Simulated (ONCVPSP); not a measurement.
# Zn (Z = 30): ONCV pseudisation with PBEsol, scalar-relativistic reference atom.

* Element: zinc (Zn)
* Generator: ONCVPSP 4.0.1
* Type: optimised norm-conserving Vanderbilt (ONCV)
* Functional: PBEsol
* Relativity: scalar-relativistic
* Frozen core: [Ne]
* Valence charge: 20
* Reference configuration: 3s2 3p6 3d10 4s1.75 4p0.25
* Partial waves: 3s+4s: rc 1.05 bohr, ncon 4, nbas 7, qcut 13.9 1/bohr, 2 projectors; 3p+4p: rc 1.05 bohr, ncon 3, nbas 7, qcut 14.8 1/bohr, 2 projectors; 3d: rc 0.90 bohr, ncon 3, nbas 8, qcut 20 1/bohr, 2 projectors, debl 0.9 Ha
* Local potential: polynomial inside 0.65 bohr (lpopt 5, dvloc0 4 Ha)
* Core correction: none

All-electron outer shells of the reference configuration (PBEsol, scalar-relativistic, ld1.x):

```csv
shell,level (eV),outermost node (bohr),outermost maximum (bohr)
2s,-1157.86,0.07,0.19
2p,-1004.05,–,0.15
3s,-129.54,0.28,0.59
3p,-83.87,0.25,0.59
3d,-10.77,–,0.56
4s,-6.40,0.85,2.09
4p,-1.37,0.92,3.00
```

(1) Estimate the cutoffs (Ha) at which the residual kinetic energy of the hardest occupied pseudo-wave falls to 1 and 0.1 mHa per electron.

(2) What does a ghost test show?

(3) Which valence shell sets the plane-wave cutoff?

Results:

(1) 133 Ha and 153 Ha.

(2) No bound ghost flagged; no localised positive-energy state flagged.

(3) 3d: 133 Ha for 1 mHa per electron, against 60 Ha for 3s.

Its largest configuration-test error is -1.4 meV (3s2 3p5 3d10 4s2 4p0). 1 of 4 tests not solved or not reliable.

Timing: the ONCVPSP run behind this needed 3.7 s (wall time) on one thread (processor not recorded).
